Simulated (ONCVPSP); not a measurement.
**Building the ONCV potential for polonium (Po) (PBE, scalar-relativistic).**

Po (Z = 84), optimised norm-conserving Vanderbilt (ONCV), made with ONCVPSP 4.0.1 (PBE, scalar-relativistic). Core [Kr] 4d10 4f14, reference 5s2 5p6 5d10 6s2 6p4. Waves: 5s+6s: rc 1.30 bohr, ncon 3, nbas 6, qcut 12.3 1/bohr, 2 projectors; 5p+6p: rc 1.40 bohr, ncon 3, nbas 6, qcut 11.8 1/bohr, 2 projectors; 5d: rc 1.55 bohr, ncon 3, nbas 7, qcut 10.2 1/bohr, 2 projectors, debl 3.5 Ha. Local part: polynomial inside 0.85 bohr (lpopt 5, dvloc0 4 Ha). Core correction: polynomial model core, fcfact 0.4.

All-electron outer shells of the reference configuration (PBE, scalar-relativistic, ld1.x):

```csv
shell,level (eV),outermost node (bohr),outermost maximum (bohr)
4d,-458.93,0.18,0.38
4f,-173.13,–,0.34
5s,-171.91,0.43,0.76
5p,-106.19,0.47,0.83
5d,-33.23,0.50,0.99
6s,-16.91,0.96,1.79
6p,-5.62,1.11,2.30
```

Does the generator finish with these settings?

Yes, a potential is produced and its reference levels are reproduced.

Estimate the cutoffs (Ha) at which the residual kinetic energy of the hardest occupied pseudo-wave falls to 1 and 0.1 mHa per electron.

44 Ha and 53 Ha.

Does the potential have ghost states?

No bound ghost flagged; GHOST(+) flagged for s at 55.0 eV.

Tests: 5s2 5p6 5d10 6s2 6p3; 5s2 5p6 5d10 6s2 6p2; 5s2 5p6 5d10 6s2 6p1; 5s2 5p6 5d10 6s1 6p5. Which has the largest error in its energy relative to the reference configuration, and how large is it?

5s2 5p6 5d10 6s2 6p1, with -25 meV (all-electron minus pseudo) on +51.71 eV.

The ONCVPSP run behind this took 4.2 s of wall time on one thread (processor not recorded).
